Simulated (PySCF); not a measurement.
**Basis-set dependence of population analyses: cis-1,3-dimethylcyclohexane**

cis-1,3-dimethylcyclohexane, C8H16.
Geometry (PBE0-D3(BJ)/def2-SVP, Å), atoms numbered from 1 in this order:
```
atom  x, y, z in Å
C1    -2.595   -1.147   -0.612
C2    -1.362   -0.500    0.000
C3    -1.403    1.024   -0.111
C4    -0.158    1.674    0.480
C5     1.113    1.118   -0.149
C6     1.189   -0.405   -0.038
C7     2.448   -0.958   -0.687
C8    -0.073   -1.040   -0.620
H9    -3.520   -0.777   -0.142
H10   -2.659   -0.926   -1.691
H11   -2.574   -2.242   -0.499
H12   -1.341   -0.752    1.078
H13   -2.312    1.412    0.379
H14   -1.487    1.297   -1.180
H15   -0.201    2.768    0.355
H16   -0.135    1.489    1.570
H17    1.143    1.395   -1.219
H18    2.004    1.574    0.313
H19    1.218   -0.657    1.040
H20    3.356   -0.520   -0.244
H21    2.512   -2.052   -0.575
H22    2.463   -0.734   -1.767
H23   -0.031   -2.136   -0.501
H24   -0.097   -0.851   -1.711
```

PBE0 throughout (PySCF), one geometry, spherical d and f functions. Isolated species at its PBE0-D3(BJ)/def2-SVP geometry (one conformer only). Atoms taken as equivalent share a column and are averaged. The first 7 of 13 kinds of atom are listed.

Mulliken charges (e):

```tsv
basis	functions	C1/C7	C2/C6	C3/C5	C4	C8	H9 (×6)	H12/H19
STO-3G	56	-0.230	-0.054	-0.141	-0.143	-0.140	+0.074	+0.067
pcSseg-0	104	-0.550	-0.483	-0.407	-0.464	-0.331	+0.222	+0.247
6-31G	104	-0.480	-0.159	-0.297	-0.319	-0.281	+0.158	+0.153
6-31G*	144	-0.520	-0.134	-0.314	-0.329	-0.306	+0.168	+0.152
cc-pVDZ	192	-0.013	-0.192	-0.011	-0.033	+0.040	+0.035	+0.015
def2-SVP	192	+0.003	-0.193	-0.028	-0.009	+0.014	+0.033	+0.024
pcSseg-1	216	-0.192	-0.366	-0.174	-0.191	-0.110	+0.110	+0.111
6-311+G(2d,p)	312	-0.743	+0.481	-0.329	-0.414	-0.561	+0.150	+0.098
aug-cc-pVDZ	328	+0.793	-0.623	+0.898	+0.585	+1.243	-0.104	-0.477
```

IAO charges (e):

```json
{"basis": "STO-3G", "functions": "56", "C1/C7": "-0.388", "C2/C6": "-0.120", "C3/C5": "-0.252", "C4": "-0.253", "C8": "-0.248", "H9 (×6)": "+0.129", "H12/H19": "+0.122"}
{"basis": "pcSseg-0", "functions": "104", "C1/C7": "-0.415", "C2/C6": "-0.115", "C3/C5": "-0.263", "C4": "-0.266", "C8": "-0.260", "H9 (×6)": "+0.137", "H12/H19": "+0.127"}
{"basis": "6-31G", "functions": "104", "C1/C7": "-0.428", "C2/C6": "-0.095", "C3/C5": "-0.262", "C4": "-0.262", "C8": "-0.262", "H9 (×6)": "+0.138", "H12/H19": "+0.121"}
{"basis": "6-31G*", "functions": "144", "C1/C7": "-0.408", "C2/C6": "-0.089", "C3/C5": "-0.248", "C4": "-0.248", "C8": "-0.249", "H9 (×6)": "+0.132", "H12/H19": "+0.114"}
{"basis": "cc-pVDZ", "functions": "192", "C1/C7": "-0.408", "C2/C6": "-0.088", "C3/C5": "-0.249", "C4": "-0.249", "C8": "-0.250", "H9 (×6)": "+0.132", "H12/H19": "+0.115"}
{"basis": "def2-SVP", "functions": "192", "C1/C7": "-0.397", "C2/C6": "-0.089", "C3/C5": "-0.244", "C4": "-0.244", "C8": "-0.244", "H9 (×6)": "+0.128", "H12/H19": "+0.113"}
{"basis": "pcSseg-1", "functions": "216", "C1/C7": "-0.406", "C2/C6": "-0.093", "C3/C5": "-0.250", "C4": "-0.249", "C8": "-0.251", "H9 (×6)": "+0.132", "H12/H19": "+0.116"}
{"basis": "6-311+G(2d,p)", "functions": "312", "C1/C7": "-0.420", "C2/C6": "-0.092", "C3/C5": "-0.255", "C4": "-0.255", "C8": "-0.256", "H9 (×6)": "+0.136", "H12/H19": "+0.118"}
{"basis": "aug-cc-pVDZ", "functions": "328", "C1/C7": "-0.419", "C2/C6": "-0.090", "C3/C5": "-0.255", "C4": "-0.254", "C8": "-0.255", "H9 (×6)": "+0.135", "H12/H19": "+0.117"}
```

Hirshfeld charges (e):

```tsv
basis	functions	C1/C7	C2/C6	C3/C5	C4	C8	H9 (×6)	H12/H19
STO-3G	56	-0.044	+0.012	-0.019	-0.016	-0.021	+0.012	+0.004
pcSseg-0	104	-0.103	-0.004	-0.057	-0.054	-0.059	+0.033	+0.020
6-31G	104	-0.102	-0.009	-0.058	-0.056	-0.059	+0.032	+0.023
6-31G*	144	-0.102	-0.013	-0.059	-0.058	-0.060	+0.032	+0.025
cc-pVDZ	192	-0.110	-0.016	-0.064	-0.063	-0.065	+0.035	+0.028
def2-SVP	192	-0.113	-0.016	-0.066	-0.065	-0.067	+0.036	+0.029
pcSseg-1	216	-0.115	-0.021	-0.068	-0.068	-0.069	+0.037	+0.030
6-311+G(2d,p)	312	-0.116	-0.032	-0.074	-0.073	-0.074	+0.038	+0.036
aug-cc-pVDZ	328	-0.123	-0.032	-0.077	-0.077	-0.076	+0.040	+0.037
```

ESP-fitted charges (e):

```
        basis  functions   C1/C7   C2/C6   C3/C5      C4      C8  H9 (×6)  H12/H19
       STO-3G         56  -0.635  +0.293  -0.221  -0.163  -0.423   +0.157   +0.025
     pcSseg-0        104  -0.778  +0.410  -0.260  -0.131  -0.548   +0.191   +0.008
        6-31G        104  -0.590  +0.333  -0.200  -0.080  -0.414   +0.143   -0.001
       6-31G*        144  -0.639  +0.384  -0.215  -0.089  -0.452   +0.152   -0.008
      cc-pVDZ        192  -0.564  +0.354  -0.177  -0.078  -0.399   +0.132   -0.013
     def2-SVP        192  -0.559  +0.342  -0.168  -0.081  -0.386   +0.132   -0.012
     pcSseg-1        216  -0.633  +0.411  -0.192  -0.058  -0.451   +0.148   -0.024
6-311+G(2d,p)        312  -0.699  +0.477  -0.231  -0.064  -0.524   +0.161   -0.026
  aug-cc-pVDZ        328  -0.672  +0.457  -0.230  -0.045  -0.519   +0.156   -0.021
```

Some averages cover members that differ in this geometry, most widely: H9 (×6), Mulliken in aug-cc-pVDZ -0.122 to -0.075 e.

Question: Which scheme is steadiest as the basis changes?

Answer: Largest range over the bases for any column: IAO 0.04 e, Hirshfeld 0.08 e, ESP-fitted 0.22 e, Mulliken 1.80 e. IAO charges move least and Mulliken charges most, counted in e. Without the minimal STO-3G basis the ranges are IAO 0.03, Hirshfeld 0.03, ESP-fitted 0.22, Mulliken 1.80 e.

Question: How much do the charges still move between the two largest bases, 6-311+G(2d,p) and aug-cc-pVDZ?

Answer: At most, over all atoms: Mulliken 1.804 e, IAO 0.002 e, Hirshfeld 0.007 e, ESP-fitted 0.027 e.

Question: What do the same runs give for the total energy, the frontier levels and the dipole moment?

Answer: 
```json
{"basis": "STO-3G", "energy (Eh)": "-310.4448", "HOMO (eV)": "-6.94", "LUMO (eV)": "9.43", "μ (D)": "0.04"}
{"basis": "pcSseg-0", "energy (Eh)": "-313.4254", "HOMO (eV)": "-8.40", "LUMO (eV)": "2.06", "μ (D)": "0.08"}
{"basis": "6-31G", "energy (Eh)": "-314.0456", "HOMO (eV)": "-8.06", "LUMO (eV)": "2.63", "μ (D)": "0.11"}
{"basis": "6-31G*", "energy (Eh)": "-314.1177", "HOMO (eV)": "-8.04", "LUMO (eV)": "2.64", "μ (D)": "0.13"}
{"basis": "cc-pVDZ", "energy (Eh)": "-314.1374", "HOMO (eV)": "-8.13", "LUMO (eV)": "1.86", "μ (D)": "0.14"}
{"basis": "def2-SVP", "energy (Eh)": "-313.9020", "HOMO (eV)": "-8.21", "LUMO (eV)": "1.75", "μ (D)": "0.12"}
{"basis": "pcSseg-1", "energy (Eh)": "-314.0788", "HOMO (eV)": "-8.26", "LUMO (eV)": "1.47", "μ (D)": "0.15"}
{"basis": "6-311+G(2d,p)", "energy (Eh)": "-314.2052", "HOMO (eV)": "-8.21", "LUMO (eV)": "0.34", "μ (D)": "0.20"}
{"basis": "aug-cc-pVDZ", "energy (Eh)": "-314.1536", "HOMO (eV)": "-8.17", "LUMO (eV)": "-0.02", "μ (D)": "0.20"}
```

The dipole is fixed by the density alone, so its range of 0.16 D shows that the density itself changes with the basis, not only its division among atoms.

Time and hardware: 9 timed runs behind this (inputs of 24 atoms) took 9.9 s to 1.9 min of wall time each (median 40 s), on one thread (processor not recorded). Among them: PBE0/STO-3G NMR shielding, 9.9 s; PBE0/6-31G* NMR shielding, 17 s; PBE0/6-31G NMR shielding, 17 s; PBE0/def2-SVP NMR shielding, 41 s; PBE0/pcSseg-1 NMR shielding, 44 s; PBE0/aug-cc-pVDZ NMR shielding, 1.9 min. Each time covers all that its run computed.
